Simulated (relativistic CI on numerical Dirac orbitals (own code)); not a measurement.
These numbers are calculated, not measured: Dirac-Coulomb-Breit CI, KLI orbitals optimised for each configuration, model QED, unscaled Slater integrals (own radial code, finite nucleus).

The strongest absorption lines from the ground level of an ion, among the configurations computed and to levels below about 1230 eV (vacuum wavelength in Å, gf): 22.741 (7.1), 22.890 (4), 23.896 (3.5), 24.079 (0.94), 25.126 (0.52), 28.280 (1.9), 28.322 (0.84), 28.933 (0.96).

**Question.** Which ion is it?
A. Bh58+
B. Bk50+
C. Bh60+
D. No55+

**Answer.** C. Bh60+ has 47 electrons and the ground level 4s²4p⁶4d¹⁰4f ²F°5/2; the strongest line goes to 4s²4p⁶4d⁹4f² ²F5/2. The pattern of lines fixes the number of electrons, and along that sequence the line energies rise steadily with the charge (about as its square where n changes within one kind of shell, about linearly where n is kept but much faster in heavy ions where fine structure, which grows about as Z⁴, sets the gap, and irregularly where shells cross), which fixes Z. Configurations outside the model, such as inner-shell arrays, can give stronger lines. At this charge energies of transitions that change n are usually good to better than 1 %, and those within a shell (Δn = 0) to a few per cent.

LS names give the leading component of a level, which can be under half, so a name can repeat, a term be missing and a line seem to break the LS rules.

Time and hardware: the run behind this took 2.2 s of wall time on one thread (processor not recorded).
